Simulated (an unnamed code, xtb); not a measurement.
## Ranking isomers of C4H7ClO2S

6 gas-phase structures of C4H7ClO2S, from a drawn sample of its isomers (lower ones may exist). Each was relaxed with GFN2-xTB; where two conformers were screened, the lower at r2SCAN-D4/def2-SVP//GFN2-xTB is listed:

A. `C=C(Cl)CS(C)(=O)=O`, a singlet
B. `O=S(=O)(Cl)C1CCC1`, a singlet
C. `C/C=C(/Cl)O[S@](C)=O`, a singlet
D. `C=CCCS(=O)(=O)Cl`, a singlet
E. `C/C(Cl)=C/S(C)(=O)=O`, a singlet
F. `C/C(=C\Cl)S(C)(=O)=O`, a singlet

Task: Estimate their order in r2SCAN-D4/def2-SVP//GFN2-xTB energy at these geometries, lowest first.

Result: Calculated order at r2SCAN-D4/def2-SVP//GFN2-xTB: C (0.0), F (6.0), B (6.4), D (13.1), A (16.1), E (25.1) kJ/mol. Less than 1 kcal/mol parts F and B; D and A, so the order within those pairs means little. CCSD(T)/def2-SVP + ΔMP2/def2-TZVPP after further relaxation puts F lowest instead.

Energies above the lowest of each column, in kJ/mol; the last columns are at r2SCAN-D4/def2-SVP geometries (a dash: not run or not comparable):

| structure | GFN2-xTB | HF/STO-3G | r2SCAN-D4/def2-SVP//GFN2-xTB | r2SCAN-D4/def2-SVP | CCSD(T)/def2-SVP + ΔMP2/def2-TZVPP |
| --- | --- | --- | --- | --- | --- |
| C | 42.7 | 0.0 | 0.0 | 0.0 | 45.5 |
| F | 122.2 | 550.5 | 6.0 | 16.9 | 0.0 |
| B | 0.0 | 414.8 | 6.4 | 8.5 | 10.1 |
| D | 70.1 | 513.5 | 13.1 | 14.8 | 4.7 |
| A | 124.4 | 561.5 | 16.1 | 25.1 | 3.6 |
| E | 123.2 | 572.7 | 25.1 | 33.3 | – |

CCSD(T)/def2-SVP + ΔMP2/def2-TZVPP puts F lowest of those it was run on, with A within 1 kcal/mol; GFN2-xTB picks B, HF/STO-3G picks C, r2SCAN-D4/def2-SVP//GFN2-xTB picks C, r2SCAN-D4/def2-SVP picks C. CCSD(T)/def2-SVP + ΔMP2/def2-TZVPP orders those it was run on as F (0.0), A (3.6), D (4.7), B (10.1), C (45.5) kJ/mol. Less than 1 kcal/mol parts F and A; A and D, so the order within those pairs means little. Flexible structures stand in one conformer each, not always the lowest. Frequencies (GFN2-xTB) were run for A, B, C, D, F alone. The ΔMP2 step shifts differences by up to 75.6 kJ/mol, which makes them less sure. ΔMP2 is the change of the MP2 energy from the smaller to the larger basis.

Over these structures GFN2-xTB departs from r2SCAN-D4/def2-SVP//GFN2-xTB by 38.2 kJ/mol on average once a common shift is removed. The r2SCAN-D4/def2-SVP//GFN2-xTB energy: about 2.2 s on a shared host (unnamed code, xtb 6.7.1).

Hardware for the timed runs behind this: 4 threads of Arm Neoverse V2. The machines were shared, and the unnamed code was a development build.
